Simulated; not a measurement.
Geometry (Å), basis STO-3G:
```xyz
4

N     -1.11076     0.28030     0.08056
C      0.07201    -0.43871     0.00330
O      1.12407     0.08964    -0.18421
H     -1.64927    -0.04695     0.89000
```

Output of a run of the program:

```
WARN dft: RAYON_NUM_THREADS=1 ignored (pool sized by the plan → 1); use --threads N
Functional definition: HF
integrals: 0.00 GiB planned
273 factors; integrals over basis functions are off by at most 4.3e-8 eV
mean field: 0.04 GiB planned
mean field evaluation 1: about -4499.9179 eV, gradient 1.6e1 eV
mean field evaluation 2: about -4500.0157 eV, gradient 1.6e1 eV
mean field evaluation 4: about -4501.9883 eV, gradient 2.4e0 eV
mean field evaluation 8: about -4502.1571 eV, gradient 3.3e-1 eV
mean field evaluation 16: about -4500.6857 eV, gradient 6.2e0 eV
mean field -4502.16594121 eV, -165.4515466618 hartree, gradient 2.0e-6 eV, S^2 2.138893; 2 other end points of the search recorded, 0 dependent functions left out
3 core orbitals not correlated
reference -4501.62188468 eV, -165.4315529529 hartree; 9, 7 occupied and 4, 6 virtual orbitals, 273 factors
configuration interaction: 0.53 GiB planned
state -4506.76662371 eV, -165.6206186253 hartree
Total energy: -4506.76662371 eV, -165.6206186253 hartree
```

Task: Write an input that produces this run.

Result: This is not unique; one that fits is 
Input:
```yaml
crystal:
  periodic: [false, false, false]
  atoms:
    - {symbol: N, position_ang: [-1.11076460, 0.28030163, 0.08055712]}
    - {symbol: C, position_ang: [0.07200670, -0.43871130, 0.00329552]}
    - {symbol: O, position_ang: [1.12407232, 0.08963808, -0.18420903]}
    - {symbol: H, position_ang: [-1.64926656, -0.04694835, 0.88999938]}
basis:
  gaussian:
    orbitals: STO-3G
magnetization: {spin_polarized: true, initial_magnetization: 2}
correlation: {method: fci, electrons: outside_noble_gas}
```

The determinant is spin-contaminated: <S^2> is 2.14 against 2.00 for a pure state.
